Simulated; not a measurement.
Consider the ligand exchange at the Si–Br bond: `S=C[SiH2]Br` + NH₃ → `N[SiH2]C=S` + HBr.

Program: an electronic-structure code. Geometries: PBE0-D4/def2-TZVP. ΔE: electronic, gas phase. CCSD(T)/CBS is the MP2 limit (def2-TZVPP, def2-QZVPP) plus CCSD(T) − MP2 in def2-TZVPP, frozen cores. This one scheme is used for every species. DFT in def2-TZVPP. B3LYP here is the variant with VWN-RPA as its local correlation; programs differ in this. HSE06 is defined as in plane-wave codes. For Br outer-core shells are correlated without core-valence functions, which leaves a few kJ/mol of doubt a bond. Scalar relativity is left out up to krypton. One conformer a species, not always the lowest.

```
             level  ΔE (kJ/mol)  difference from CCSD(T)/CBS
            PBE-D4         46.0                          0.0
         revPBE-D4         44.8                         -1.2
           BLYP-D4         40.0                         -6.0
            B97M-V         39.6                         -6.4
           PBE0-D4         45.7                         -0.3
          B3LYP-D4         40.3                         -5.7
        r2SCANh-D4         43.7                         -2.3
          HSE06-D4         46.2                          0.2
          BHLYP-D4         40.8                         -5.2
      CAM-B3LYP-D4         35.0                        -11.0
           ωB97X-V         41.2                         -4.8
           ωB97M-V         41.8                         -4.2
            B2PLYP         42.7                         -3.3
          PBE-QIDH         46.0                          0.0
            revPBE         51.0                          5.0
            r2SCAN         43.7                         -2.3
              PBE0         46.1                          0.1
             B3LYP         41.1                         -4.9
           r2SCANh         43.8                         -2.2
           r2SCAN0         43.9                         -2.1
             HSE06         46.4                          0.4
             BHLYP         39.5                         -6.5
         CAM-B3LYP         35.1                        -10.9
           LC-ωPBE         39.5                         -6.5
RPA@PBE/def2-TZVPP         42.0                         -4.0
       HF/def2-SVP         38.8                         -7.2
      MP2/def2-SVP         43.1                         -2.9
     CCSD/def2-SVP         38.7                         -7.3
  CCSD(T)/def2-SVP         39.3                         -6.7
     HF/def2-TZVPP         41.8                         -4.2
    MP2/def2-TZVPP         47.0                          1.0
SCS-MP2/def2-TZVPP         44.7                         -1.3
   CCSD/def2-TZVPP         41.2                         -4.8
CCSD(T)/def2-TZVPP         42.2                         -3.8
     HF/def2-QZVPP         41.1                         -4.9
    MP2/def2-QZVPP         48.9                          2.9
SCS-MP2/def2-QZVPP         46.4                          0.4
      HF/CBS(def2)         41.0                         -5.0
     MP2/CBS(def2)         50.8                          4.8
    CCSD/CBS(def2)         45.0                         -1.0
       CCSD(T)/CBS         46.0                            0
```

Largest T1 diagnostic among the species: 0.014.

At CCSD(T), def2-SVP lies −6.8 kJ/mol from the extrapolated value and def2-TZVPP −3.8 kJ/mol. Leaving LDA and LC-ωPBE aside and taking each functional with its dispersion term where it has one, the values spread over 11.2 kJ/mol, from CAM-B3LYP-D4 to HSE06-D4. LDA lies −13.4 kJ/mol from PBE without D4.

CCSD(T)/CBS has its own doubt, a few kJ/mol and more with outer-core shells, so smaller differences from it don't rank the levels.

Wall-clock times of runs on species here (2 to 9 atoms): BLYP-D4/def2-TZVPP single point (4 runs), 0.44 to 3.3 s each; LC-wPBE/def2-TZVPP single point (4 runs), 0.55 to 4.5 s each; CAM-B3LYP-D4/def2-TZVPP single point (4 runs), 0.53 to 6 s each; B97M-V/def2-TZVPP single point (4 runs), 1.2 to 16 s each; PBE0-D4/def2-TZVP relaxation (4 runs), 2.4 to 42 s each; PBE0-D4/def2-TZVP vibrational analysis (4 runs), 3.5 s to 3 min each. They ran on 2 threads of AMD EPYC 7R13 or Arm Neoverse V1. The hosts were shared, so the times are rough. The program was a development build.
